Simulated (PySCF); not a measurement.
Computed structure and properties of [Pb(CCH)3]+

System: [Pb(CCH)3]+ (singlet); start: template (C3v). Method: PySCF 2.14.0, RKS B3LYP, Pb def2-SVP with ECP60, C def2-SVP, H def2-SVP; non-relativistic Hamiltonian with scalar-relativistic core potentials where named; density fitting; no spin-orbit coupling.

Input of the relaxation:

```python
mol = gto.M(atom='''
Pb     0.00000     0.00000     0.25549
C      2.00990     0.00003    -0.47641
C      3.15626     0.00004    -0.89381
H      4.16166     0.00005    -1.25991
C     -1.00497     1.74061    -0.47641
C     -1.57817     2.73338    -0.89381
H     -2.08088     3.60408    -1.25991
C     -1.00493    -1.74064    -0.47640
C     -1.57810    -2.73343    -0.89380
H     -2.08078    -3.60413    -1.25990''',
    basis={'Pb': 'def2-SVP', 'C': 'def2-SVP', 'H': 'def2-SVP'},
    ecp={'Pb': 'def2-SVP'},
    charge=1, spin=0)
mf = dft.RKS(mol, xc='B3LYP')
mf.grids.atom_grid = (50, 194)
mf = mf.density_fit()  # fitting sets: Pb def2-universal-JKFIT, C def2-universal-JKFIT, H def2-universal-JKFIT
mf.conv_tol = 1e-08; mf.max_cycle = 55
mf.kernel(dm0)  # dm0: converged density of the start geometry
# quasi-Newton relaxation in Cartesian coordinates to a largest gradient under 0.00045 Eh/bohr, steps kept in the point group
```

Run from Python with OMP_NUM_THREADS=2; the lines above give its settings. Where DIIS fails, smearing, a level shift and second-order steps follow.
It took 2 min on 2 threads of Arm Neoverse N1, on a shared host, from the converged density of the start.

Course of the relaxation:

```tsv
step	energy above end (eV)	largest force component within the symmetry (eV/Å)
0	0.8280	2.210
1	0.4462	1.586
2	0.1527	0.588
3	0.0929	0.515
4	0.0640	0.307
5	0.0451	0.349
6	0.0297	0.305
7	0.0180	0.253
8	0.0096	0.204
9	0.0066	0.246
10	0.0034	0.174
11	0.0004	0.077
12	0.0000	0.013
13	0.0000	0.017
```

Relaxed geometry (D3h):

```xyz
10

Pb    0.0000    0.0000   -0.7636
C     2.0922    0.0000   -0.7632
C     3.3093    0.0000   -0.7633
H     4.3894    0.0001   -0.7639
C    -1.0461    1.8119   -0.7632
C    -1.6547    2.8659   -0.7633
H    -2.1947    3.8013   -0.7639
C    -1.0461   -1.8119   -0.7632
C    -1.6546   -2.8659   -0.7633
H    -2.1946   -3.8013   -0.7639
```

```tsv
contact	Å
Pb1–C2 (CCH)	2.092
Pb1–C5 (CCH)	2.092
Pb1–C8 (CCH)	2.092
```

On the finer grid (75, 302):

```
HOMO                                                          : -12.80 eV
LUMO                                                          : -8.29 eV
Dipole about the centre of mass                               : 0.00 D
Set of Mulliken populations of Pb1 outside the core potential : s 3.29, p 7.68, d 10.16
D3(BJ) dispersion energy (not in the energies)                : -0.475 eV
```

```
atom  Mulliken (e)  Löwdin (e)  spin (e)
 Pb1          0.87        1.03      0.00
  C2          0.03       -0.21      0.00
  C3         -0.08        0.12      0.00
  H4          0.09        0.08      0.00
  C5          0.03       -0.21      0.00
  C6         -0.08        0.12      0.00
  H7          0.09        0.08      0.00
  C8          0.03       -0.21      0.00
  C9         -0.08        0.12      0.00
 H10          0.09        0.08      0.00
```

On the grid (50, 194), as all that follows. Harmonic modes: a minimum; lowest 63 cm⁻¹ (negative: unstable), highest 3420 cm⁻¹, zero-point energy 1.499 eV.

Taking off one CCH (charge -1, singlet; the rest: singlet) in vacuum, both parts rigid, costs 15.90 eV; the small basis without counterpoise inflates it. Most of it is the attraction of opposite charges; other ways to part are cheaper, and one spin state was tried for the rest.

Rigid scan of CCH along the line from its metal:

| distance to C2 (Å) | energy (eV) |
| --- | --- |
| 1.79 | 1.260 |
| 1.89 | 0.479 |
| 1.99 | 0.102 |
| 2.09 | 0.000 |
| 2.19 | 0.080 |
| 2.29 | 0.279 |
| 2.49 | 0.866 |
| 2.79 | 1.874 |
| 3.19 | 3.038 |
| 3.69 | 4.025 |

One start shape was tried, so this needn't be the lowest isomer.
